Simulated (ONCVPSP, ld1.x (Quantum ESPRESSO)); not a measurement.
## Pseudopotentials across the periodic table

Generated with ld1.x 7.5 (TM, RRKJ, ultrasoft, PAW), atompaw 4.2 or ONCVPSP 4.0.1. The cutoff is in Ry: for ld1.x and atompaw files where the sum of valence levels is converged to 10 mRy in a Bessel basis, for ONCV files where the hardest occupied wave has 1 mHa per electron of residual kinetic energy. The error is the largest all-electron minus pseudo excitation energy over each file’s own test configurations (ionisations up to +4, promotions, holes and added fractions of an electron), all of which were solved. The labels leave out finer settings (local radius, basis sizes, second energies), which also bear on the numbers. Spin-polarised tests are not counted. The rows are a selection from randomly drawn settings: files with unsolved tests, undetermined cutoffs or missed reference levels are left out.

A true bound ghost makes a file unfit for plane-wave use even where its test errors are small: the radial tests pick states by their node count and pass the ghost by.

```csv
element,potential,cutoff (Ry),largest error (meV),bound ghosts
Mg,"ONCV, LDA (Perdew-Zunger), scalar-relativistic, rc 1.05/0.75/0.95 (spd), local smoothed, core correction yes, reference 2s2 2p6 3s2, qcut 12.6/22.2/11.9, projectors 2/2/2",289,-0.3,none
Ge,"RRKJ, PBEsol, scalar-relativistic, rc 1.85/1.90/2.05 (spd), local s, core correction no, reference 4s2 4p1.5",30,+38,d
Zr,"RRKJ, LDA (PZ), fully relativistic, rc 3.10/1.75/1.85 (spd), local s, core correction no, reference 4p6 4d2 5s1 5p0",40,-1181,none
Pd,"ONCV, revPBE, scalar-relativistic, rc 1.45/1.10/1.60 (spd), local smoothed, core correction no, reference 4s2 4p6 4d9 5s1, qcut 7.3/6.1/8.4, projectors 3/3/2",232,-172,none
Po,"ultrasoft, PBE, fully relativistic, rc 1.90/2.26/1.60 (spd), local smoothed, core correction no, reference 5d10 6s2 6p4",55,-37,none
```

Fill in the row for Cr: TM, PBE, scalar-relativistic, rc 0.85/1.50/1.30/1.35 (spdf), local s, core correction no, reference 3s2 3p6 3d6 4s0 4p0.

cutoff 160 Ry, largest error +91 meV, bound ghosts: none.

Fill in the row for Mo: TM semilocal, PBEsol, scalar-relativistic, rc 2.15/4.20/2.30 (spd), local p, core correction no, reference 4d5.5 5s0.5 5p0.

cutoff 35 Ry, largest error -327 meV, bound ghosts: none.

Fill in the row for Pb: TM, LDA (PZ), scalar-relativistic, rc 1.90/2.65/2.55 (spd), local s, core correction yes, reference 6s2 6p2.

cutoff 21 Ry, largest error -598 meV, bound ghosts: d.

Timing: 8 timed runs behind this took 2.6 to 7.1 s of wall time each (median 3.6 s), on one thread (processor not recorded).
